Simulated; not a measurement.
System: C3H9N, charge 0, singlet. C3H9N (propan-2-amine, SMILES CC(C)N).
B3LYP-D3(BJ)/def2-TZVP minimum from the program:
```
C
H 1 1.1018
N 1 1.4678 2 111.92
H 3 1.0138 1 110.71 2 -59.33
H 3 1.0138 4 107.14 1 -120.81
C 1 1.5238 2 107.84 3 -119.69
H 6 1.0915 1 110.88 2 -58.15
H 6 1.0918 7 108.76 1 121.28
H 6 1.0928 7 107.81 8 116.92
C 1 1.5238 2 107.84 6 -120.62
H 10 1.0915 1 110.88 2 58.15
H 10 1.0918 11 108.76 1 -121.28
H 10 1.0928 11 107.81 12 -116.92
```
Charge 0, spin multiplicity 1.

Atomisation energy term by term, kcal/mol (programs: the program). Radicals and triplets start from unrestricted determinants; spin-orbit coupling is neglected. Correlated methods leave the cores frozen. Rows without X2C or -DK are non-relativistic. CBS(X,Y): correlation extrapolated as X^-3, Hartree-Fock from the larger set. A bracket is a step between two methods taken in the basis named. '+ core + X2C': CCSD(T) terms for core correlation (cc-pwCVTZ) and scalar relativity (cc-pVTZ-DK). For partners of very few electrons the exact lower level stands in for a higher one.

```csv
term,basis,kcal/mol
Hartree-Fock,cc-pVQZ,868.53
CCSD correlation,"CBS(cc-pVTZ,cc-pVQZ)",290.06
(T),"CBS(cc-pVTZ,cc-pVQZ)",15.36
CCSDT(Q) - CCSD(T),cc-pVDZ,0.54
core correlation,cc-pwCVTZ,4.08
scalar relativity,"X2C, cc-pVTZ-DK",-0.84
minus zero-point energy,"B3LYP-D3(BJ)/def2-TZVP, harmonic",-75.56
sum: D0,,1102.2
```
